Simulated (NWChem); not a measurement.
System: C$_{2}$H$_{6}$OSe; SMILES C(O)C[SeH]

NWChem input:

```
start job
memory heap 200 mb stack 900 mb global 1100 mb
geometry units angstroms noautosym nocenter noautoz
  O     -0.885588     2.067674    -0.098216
  C      0.420770     1.756717     0.363122
  C      1.002810     0.491878    -0.263479
  Se    -0.061851    -1.140540     0.130319
  H     -0.824598     2.291727    -1.040358
  H      1.114654     2.593565     0.173318
  H      0.332472     1.635044     1.446115
  H      2.000229     0.291766     0.139512
  H      1.091967     0.596282    -1.349687
  H     -1.350479    -0.456304    -0.114916
end
basis spherical
  * library pcsseg-1
end
dft
  xc pbe0
  iterations 150
end
property
  shielding
end
task dft property
```

Excerpt of the output:

```
             Northwest Computational Chemistry Package (NWChem) 7.3.0
             --------------------------------------------------------

                             Geometry "geometry" -> ""
                             -------------------------

 Output coordinates in angstroms (scale by  1.889725989 to convert to a.u.)

  No.       Tag          Charge          X              Y              Z
 ---- ---------------- ---------- -------------- -------------- --------------
    1 O                    8.0000    -0.88558800     2.06767400    -0.09821600
    2 C                    6.0000     0.42077000     1.75671700     0.36312200
    3 C                    6.0000     1.00281000     0.49187800    -0.26347900
    4 Se                  34.0000    -0.06185100    -1.14054000     0.13031900
    5 H                    1.0000    -0.82459800     2.29172700    -1.04035800
    6 H                    1.0000     1.11465400     2.59356500     0.17331800
    7 H                    1.0000     0.33247200     1.63504400     1.44611500
    8 H                    1.0000     2.00022900     0.29176600     0.13951200
    9 H                    1.0000     1.09196700     0.59628200    -1.34968700
   10 H                    1.0000    -1.35047900    -0.45630400    -0.11491600

 Effective nuclear repulsion energy (a.u.)     255.1102041245

                              NWChem Property Module
                              ----------------------

  itol2e modified to match energy
  convergence criterion.

                                 NWChem DFT Module
                                 -----------------

 Summary of "ao basis" -> "ao basis" (spherical)
 ------------------------------------------------------------------------------
       Tag                 Description            Shells   Functions and Types
 ---------------- ------------------------------  ------  ---------------------
 O                          pcsseg-1                 7       17   3s3p1d
 C                          pcsseg-1                 7       17   3s3p1d
 Se                         pcsseg-1                15       41   5s7p3d
 H                          pcsseg-1                 3        5   2s1p

  itol2e modified to match energy
  convergence criterion.

            General Information
            -------------------
          SCF calculation type: DFT
          Wavefunction type:  closed shell.
          No. of atoms     :    10
          No. of electrons :    60
           Alpha electrons :    30
            Beta electrons :    30
          Charge           :     0
          Spin multiplicity:     1
          Use of symmetry is: off; symmetry adaption is: off
          Maximum number of iterations: 150
          AO basis - number of functions:   122
                     number of shells:    54
          Convergence on energy requested:  1.00D-07
          Convergence on density requested:  1.00D-05
          Convergence on gradient requested:  5.00D-04

              XC Information
              --------------
                         PBE0 Method XC Functional
                     Hartree-Fock (Exact) Exchange  0.250
          PerdewBurkeErnzerhof Exchange Functional  0.750
            Perdew 1991 LDA Correlation Functional  1.000 local
           PerdewBurkeErnz. Correlation Functional  1.000 non-local

             Grid Information
             ----------------
          Grid used for XC integration:  fine
          Radial quadrature: Mura-Knowles
          Angular quadrature: Lebedev.
          Tag              B.-S. Rad. Rad. Pts. Rad. Cut. Ang. Pts.
          ---              ---------- --------- --------- ---------
          O                   0.60       70          10.0       590
          C                   0.70       70          10.0       590
          Se                  1.15      140          11.0       974
          H                   0.35       60          11.0       590
          Grid pruning is: on
          Number of quadrature shells:   710
          Spatial weights used:  Erf1

[...]

          -----------------------------------------
          Chemical Shielding Tensors (GIAO, in ppm)
          -----------------------------------------

                                NWChem CPHF Module
                                ------------------

  scftype          =     RHF
  nclosed          =       30
  nopen            =        0
  variables        =     2760
  # of vectors     =        3
  tolerance        = 0.10D-03
  level shift      = 0.00D+00
  max iterations   =       50
  max subspace     =       30

 SCF residual:    1.4085302263552301E-004

Iterative solution of linear equations
  No. of variables     2760
  No. of equations        3
  Maximum subspace       30
        Iterations       50
       Convergence  1.0D-04

   iter   nsub   residual    time
   ----  ------  --------  ---------
     1      3    4.41D-01     100.0
     2      6    4.77D-02     108.7
     3      9    1.95D-03     116.7
     4     12    7.79D-05     125.9

      Atom:    1  O
        Diamagnetic
    394.9887     -5.6820      8.2618
     -5.6820    378.1852     -6.9533
      8.2618     -6.9533    394.3245

        Paramagnetic
   -137.3933     -6.5187     -2.8036
     -6.5187   -104.5784     -1.8306
     -2.8036     -1.8306    -42.1407

        Total Shielding Tensor
    257.5954    -12.2007      5.4582
    -12.2007    273.6068     -8.7839
      5.4582     -8.7839    352.1838

           isotropic =     294.4620
          anisotropy =      88.7647

          Principal Components and Axis System
                 1           2           3
              353.6384    278.7433    251.0043

      1         0.0715     -0.4677      0.8810
      2        -0.1196      0.8729      0.4731
      3         0.9902      0.1392     -0.0065

      Atom:    2  C
        Diamagnetic
    249.0552     -6.6580      1.9490
     -6.6580    249.3069      3.7311
      1.9490      3.7311    235.3710

        Paramagnetic
   -118.6444     -3.5246     16.3070
     -3.5246   -133.9712     -0.4487
     16.3070     -0.4487   -128.5551

        Total Shielding Tensor
    130.4108    -10.1826     18.2560
    -10.1826    115.3357      3.2824
     18.2560      3.2824    106.8159

           isotropic =     117.5208
          anisotropy =      37.4039

          Principal Components and Axis System
                 1           2           3
              142.4567    116.1951     93.9105

      1         0.8659      0.0681     -0.4956
      2        -0.2745      0.8929     -0.3569
      3         0.4182      0.4450      0.7919

      Atom:    3  C
        Diamagnetic
    245.2916      3.4996     -2.3277
      3.4996    260.1716      0.0268
     -2.3277      0.0268    239.2281

        Paramagnetic
    -93.7433     -8.6228     -7.4480
     -8.6228    -93.2543      5.5046
     -7.4480      5.5046   -105.0884

        Total Shielding Tensor
    151.5484     -5.1233     -9.7757
     -5.1233    166.9173      5.5314
     -9.7757      5.5314    134.1397

           isotropic =     150.8685
          anisotropy =      29.3692

          Principal Components and Axis System
                 1           2           3
              170.4479    152.6473    129.5101

      1        -0.3660      0.8459      0.3880
      2         0.9003      0.4274     -0.0826
      3         0.2357     -0.3191      0.9180

      Atom:    4  Se
        Diamagnetic
   2999.0191      3.7626     -0.6580
      3.7626   3003.0274     -2.8746
     -0.6580     -2.8746   2991.1164

        Paramagnetic
   -971.0579    366.0379   -190.2428
    366.0379  -1324.8272     32.0503
   -190.2428     32.0503  -1150.4343

        Total Shielding Tensor
   2027.9611    369.8005   -190.9008
    369.8005   1678.2002     29.1756
   -190.9008     29.1756   1840.6821

           isotropic =    1848.9478
          anisotropy =     690.5268

          Principal Components and Axis System
                 1           2           3
             2309.2990   1832.6384   1404.9060

      1         0.8271      0.1013     -0.5529
      2         0.4704      0.4136      0.7795
      3        -0.3076      0.9048     -0.2944

      Atom:    5  H
        Diamagnetic
     25.4844     -2.6161      2.2824
     -2.6161     25.7752     -6.7973
      2.2824     -6.7973     41.0338

        Paramagnetic
      2.2582      0.1625     -0.1186
      0.1625      1.0999      0.3647
     -0.1186      0.3647     -0.7003

        Total Shielding Tensor
     27.7426     -2.4536      2.1638
     -2.4536     26.8752     -6.4326
      2.1638     -6.4326     40.3335

           isotropic =      31.6504
          anisotropy =      17.7151

          Principal Components and Axis System
                 1           2           3
               43.4605     27.7966     23.6942

      1         0.1840      0.9076      0.3774
      2        -0.3790     -0.2888      0.8792
      3         0.9069     -0.3048      0.2908

      Atom:    6  H
        Diamagnetic
     30.6674      7.3443     -0.2684
      7.3443     34.3334     -0.4428
     -0.2684     -0.4428     21.2800

        Paramagnetic
     -1.7371     -4.5200      1.4569
     -4.5200     -3.5380      1.1640
      1.4569      1.1640      0.7676

        Total Shielding Tensor
     28.9303      2.8243      1.1885
      2.8243     30.7954      0.7212
      1.1885      0.7212     22.0476

           isotropic =      27.2578
          anisotropy =       8.5949

          Principal Components and Axis System
                 1           2           3
               32.9877     26.9450     21.8406

      1         0.5902      0.7926     -0.1531
      2         0.7988     -0.6008     -0.0313
      3         0.1168      0.1039      0.9877

      Atom:    7  H
        Diamagnetic
     22.6444     -1.0013      0.8134
     -1.0013     25.9418      1.6878
      0.8134      1.6878     37.0861

        Paramagnetic
      3.0570      0.0466      2.0349
      0.0466      0.9128      0.7298
      2.0349      0.7298     -5.6942

[...]
```

Level: PBE0/pcSseg-1, GIAO. Structure relaxed at the B3LYP/6-31G* (spherical d) level. The printed shielding anisotropy is the first printed principal value minus the mean of the other two.
